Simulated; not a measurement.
Trial structure: BOCl, start shape: bent 90.

```xyz
3

B      0.1198     0.0000    -0.7539
O      1.0709     0.0000     0.1973
Cl    -1.1907     0.0000     0.5566
```
Charge 0, spin multiplicity 1.

Problem. Does this structure survive relaxation with PBE-D3(BJ)/def2-TZVP, restricted as run, and what comes out?

Solution. After 8 energy evaluations the energy has fallen by 88.5 kcal/mol and the intended bonds are there, in a shape that is linear. The end point (C∞v): minimum.

Final distances B1–O2 1.218 Å, B1–Cl3 1.688 Å; angles at B1 180°.

Bonds are judged by distance (1.2 times the sum of covalent radii, 1.32 for bridging hydrogen, 1.5 where pieces are held stiffly; atoms across a flat four-ring of two O, N, S or halogen bridges, and doubly bridged s-block atoms, are not joined).
